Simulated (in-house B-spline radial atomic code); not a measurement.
# RPA and G0W0 on PBE: the uranium ion U⁶⁺

Configuration [Xe] 4f14 5d10 6s2 6p6, mean-field start PBE. Computed with a B-spline radial code for spherical atoms: all electrons, scalar-relativistic (spin-free one-electron X2C), finite nucleus, each spin shell either full or empty, empty states to l = 9 with an (l + 1/2)⁻⁴ tail; G0W0 by contour deformation at full frequency.

Without the two-electron picture change, the correlation of inner shells comes somewhat too large for so heavy an element.

Spin-orbit coupling, left out, splits p levels strongly here.

Command:
```bash
python run_gw.py task.json out
```
Settings (radii: box in bohr, nucleus in fm):
```
Z                        92
electrons                86
configuration            [Xe] 4f14 5d10 6s2 6p6
hamiltonian              x2c
method                   pbe,pbe
lmax                     9
rms_radius               5.8571
spin_polarised           False
box_radius               9.29
intervals                66
```

Time taken, with all properties: 8.1 s on 1 thread of Arm Neoverse N1 (shared host).

Energies (hartree):

```tsv
term	value
mean-field total	-27981.70827
Hartree-Fock functional on these orbitals	-27973.88999
direct second order	-8.977
second-order exchange	2.2079
SOSEX correction	2.0917
```

(1) What is the RPA correlation energy, and what remains with SOSEX?

Quasi-particle levels (eV):

| level | occupied | mean field | Σx - vxc | Σc | QP weight | G0W0 |
| --- | --- | --- | --- | --- | --- | --- |
| 6p | yes | -86.23 | -5.99 | ? | ? | ? |
| 5d | yes | -172.09 | -13.59 | 1.76 | 0.850 | -183.93 |
| 5f | no | -71.56 | 12.83 | -4.89 | 0.914 | -63.62 |

G0W0 = mean field + (Σx - vxc) + Σc, with Σc (partial-wave tail included) taken at the quasi-particle energy. Only the outer levels were computed. Levels of low weight are left out.

(2) Where does G0W0 put 6p?

Answers

(1) RPA gives -7.9725 hartree (-2.52 eV per electron); RPA + SOSEX gives -5.8808, and the second-order doubles -6.7692 hartree (no singles). RPA lacks exchange-type terms and so overcorrelates at short range.

(2) At -93.10 eV, with Σc = -0.88 eV and a quasi-particle weight of 0.913. The tabulated removal energy is 89 ± 2 eV (NIST, tabulated theory); the calculation leaves out spin-orbit coupling, Breit and QED terms, and what these don't explain is the method's own error.
